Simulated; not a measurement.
Neutral holmium, configuration [Xe] 4f11 6s1.5 5d0.5 (fractional occupations, a model configuration). Calculated with a radial shooting solver on a logarithmic mesh with Libxc functionals: non-relativistic Kohn-Sham, exchange-only r2SCAN, spin-polarised, spherical densities, point nucleus; open shells are filled with parallel spins first (spin-orbit coupling, left out, can overturn this in heavy ions); meta-GGA in the generalised Kohn-Sham scheme; relativity is left out, which matters for an element this heavy.

Radial electron density D(r) = 4 pi r^2 rho(r):

r (bohr)  D(r) (e/bohr)  spin D(r)
0.001934          7.779   0.000137
0.002663          13.38   0.000234
0.003668          22.19   0.000384
0.005051          34.99   0.000595
0.0069            51.07   0.000838
0.009502          68.74    0.00104
0.01309           82.12    0.00104
0.01802           85.28   0.000679
0.02482           79.47   0.000121
0.0339            78.57   0.000120
0.04669           95.72    0.00136
0.0643            115.7    0.00320
0.08855           107.6     0.0115
0.121             91.62     0.0731
0.1666            102.5      0.349
0.2294            90.59       1.12
0.3159            51.53       2.53
0.4351            54.52       3.92
0.5944            51.30       3.91
0.8186            25.01       2.67
1.127             13.02       1.38
1.552             8.021      0.507
2.121             3.104      0.211
2.921            0.8905      0.240
4.022            0.5100      0.235
5.539            0.2947      0.115
7.628           0.08492     0.0196
10.42           0.01132   0.000733
14.35         0.0006505  0.0000823

D(r) has 4 maxima, at r = 0.0168, 0.0697, 0.183, 0.498 bohr, and minima at 0.0301, 0.124, 0.353 bohr, inside which lie 1.97, 11.46, 29.66 electrons.

Time and hardware: the run behind this took 0.25 s of wall time on one thread (processor not recorded).
